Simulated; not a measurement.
The numbers below are computed, except where a source is named.
Lu3+, configuration [Xe] 4f14. Level of theory: Dirac Kohn-Sham, exchange-only B88, spin-unpolarised, spherical densities, point nucleus (a radial shooting solver on a logarithmic mesh with Libxc functionals).

X-ray form factor f0, the Fourier transform of the density (f0(0) = 68):

sin(theta)/lambda (1/angstrom)  f0 (electrons)
0.05                                    67.416
0.1                                     65.747
0.15                                    63.211
0.2                                     60.100
0.25                                    56.705
0.3                                     53.263
0.4                                     46.821
0.5                                     41.306
0.6                                     36.668
0.8                                     29.342
1                                       23.997
1.25                                    19.540
1.5                                     16.777
2                                       13.270

Timing: the run behind this needed 0.15 s of wall time on one thread (processor not recorded).
